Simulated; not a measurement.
Values are calculated unless marked as measured or tabulated.
Question: Ionisation of Db, [Rn] 5f14 6d3 7s2, to Db+, [Rn] 5f14 6d2 7s2, under several functionals. Scalar-relativistic Kohn-Sham, spin-polarised, spherical densities, finite nucleus; open shells are filled with parallel spins first (spin-orbit coupling, left out, can overturn this in heavy ions); a radial shooting solver on a logarithmic mesh with Libxc functionals. Known Delta-SCF values: HCTH/407 7.475 eV; OLYP 7.057 eV; LDA (Slater exchange, VWN5 correlation) 7.356 eV. What does exchange-only LDA give, and what is its highest occupied eigenvalue?

Answer: 6.405 eV by Delta-SCF; the 6d eigenvalue is -2.783 eV. NIST: 6.8 eV (theoretical).

Time and hardware: 10 timed runs behind this took 0.38 to 0.48 s of wall time each (median 0.43 s), on one thread (processor not recorded).
